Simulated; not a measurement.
Ga(H)(OH)2(OH2) (GaH₅O₃), SMILES O.[OH][GaH][OH] (of its parts, which are bonded in the computed structure), neutral, multiplicity 1.

Geometry: ωB97X-D3(BJ)/def2-SVP. One conformer was computed; it need not be the lowest.

Two levels are set side by side: PBE/def2-SVPD and CAM-B3LYP/def2-SVPD. Energy differences of separate SCF runs at the same geometry; the states with an electron removed or added have multiplicity 2 and 2. Differences are taken from unrounded values.

```csv
quantity,CAM-B3LYP,PBE,PBE minus CAM-B3LYP
vertical ionisation energy (eV),10.79,9.95,-0.84
vertical singlet–triplet gap (eV),6.81,5.84,-0.97
```
